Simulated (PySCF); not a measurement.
What settings do to a single point of [TlH2]+

The sound run of [TlH2]+ (singlet) uses PySCF 2.14.0, RKS PBE0, Tl def2-SVP with ECP60, H def2-SVP; non-relativistic Hamiltonian with scalar-relativistic core potentials where named; density fitting; no spin-orbit coupling, grid (50, 194), threshold 1e-8 Eh and 55 cycles, at the relaxed geometry:

```xyz
3

Tl    0.0000    0.0000    0.0000
H     0.0000    0.0000    1.6696
H     0.0000    0.0000   -1.6696
```

There Tl1 has a Mulliken charge of 0.80 e and the dipole about the centre of mass is 0.00 D. Each run below changes one thing and starts from free metal ions and neutral atoms unless it says otherwise; with 55 cycles, smearing, a level shift and second-order steps follow where DIIS fails, and their cycles count. Energy shifts count from the sound run.

```
                                                       change    outcome  cycles  energy shift (eV)  largest force component (eV/Å)  charge on Tl1 (e)  dipole about the centre of mass (D)
                                              threshold 0.001  converged       3             0.0000                            0.01               0.80                                 0.00
start from a density of up to 30 smeared cycles (not counted)  converged       5             0.0000                            0.00               0.80                                 0.00
                                               grid (40, 110)  converged       6            -0.0006                            0.01               0.80                                 0.00
```

Problem. One further run converged with energy shift (eV) 0.0903, largest force component (eV/Å) 1.01, charge on Tl1 (e) 0.78, dipole about the centre of mass (D) 0.00. Which change was it?
A. all coordinates × 1.05
B. H3 put 0.8 Å from Tl1, limit 64 cycles
C. spin (2S) set to 3, limit 70 cycles

Solution. A.

Problem. And the other changes listed?

Solution. 
```
                                change    outcome  cycles  energy shift (eV)  largest force component (eV/Å)  charge on Tl1 (e)  dipole about the centre of mass (D)
   spin (2S) set to 3, limit 70 cycles    refused       –                  –                               –                  –                                    –
H3 put 0.8 Å from Tl1, limit 64 cycles  converged       7              31.41                          158.39               1.40                                 0.75
```

Unsound on purpose, so not properties of the compound: H3 put 0.8 Å from Tl1, limit 64 cycles.

Forces carry noise of the integration grid, about 0.01 to 0.03 eV/Å.

Run times: 7 of the runs behind this (PySCF; inputs of 3 atoms) took 0.3 to 2.2 s of wall time each (median 0.4 s), on 2 threads of Arm Neoverse V2. The hosts were shared with other jobs.
